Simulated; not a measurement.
Start from `FC(F)C(F)C(F)(F)F` and change one atom or group to get `COC(F)C(F)F`.

PBE0-D4/def2-TZVP geometries, multiplicity 1. Each molecule was computed in one conformer, which needn't be the lowest.

```
                                        property  `FC(F)C(F)C(F)(F)F`
               LUMO energy (PBE/def2-TZVPP) / eV                -0.28
           HOMO energy (ωB97M-V/def2-TZVPP) / eV               -12.63
  size of the dipole moment (PBE/def2-TZVPP) / D                 1.99
           LUMO energy (ωB97M-V/def2-TZVPP) / eV                 2.61
size of the dipole moment (B3LYP/def2-TZVPP) / D                 2.18
             HOMO energy (B3LYP/def2-TZVPP) / eV               -10.00
```

(1) Give the same properties after the change, and the shifts. (Estimate.)

Answers

(1) The program gave:
```json
{"property": "LUMO energy (PBE/def2-TZVPP) / eV", "`COC(F)C(F)F`": "0.36", "shift": "0.64"}
{"property": "HOMO energy (ωB97M-V/def2-TZVPP) / eV", "`COC(F)C(F)F`": "-11.29", "shift": "1.34"}
{"property": "size of the dipole moment (PBE/def2-TZVPP) / D", "`COC(F)C(F)F`": "3.18", "shift": "1.19"}
{"property": "LUMO energy (ωB97M-V/def2-TZVPP) / eV", "`COC(F)C(F)F`": "2.74", "shift": "0.13"}
{"property": "size of the dipole moment (B3LYP/def2-TZVPP) / D", "`COC(F)C(F)F`": "3.42", "shift": "1.24"}
{"property": "HOMO energy (B3LYP/def2-TZVPP) / eV", "`COC(F)C(F)F`": "-8.63", "shift": "1.37"}
```

With PBE0 the HOMO rises by 1.35 eV and the LUMO rises by 0.40 eV, so the gap narrows by about 0.95 eV. PBE moves the HOMO by 1.18 eV and ωB97M-V by 1.34 eV. The zero-point energy changes by 72.6 kJ/mol with +3 modes. Dipoles are sizes alone; their direction can turn.

B3LYP here is the variant with VWN-RPA as its local correlation; programs differ in this.

Positive LUMOs are unbound, so they and the gaps depend on the basis.

Wall-clock times of runs on species here (11 to 12 atoms): PBE0-D4/def2-TZVPP single point (2 runs), 2.2 to 2.4 s each on 2 to 8 threads, plus one NVIDIA H100 GPU for one of the runs; PBE0-D4/def2-TZVP vibrational analysis (2 runs), 2.2 to 2.3 min each on 2 to 8 threads, plus one NVIDIA H100 GPU for one of the runs. They ran on AMD EPYC 7R13 or Arm Neoverse V2. The hosts and some GPUs were shared, and the program was a development build.
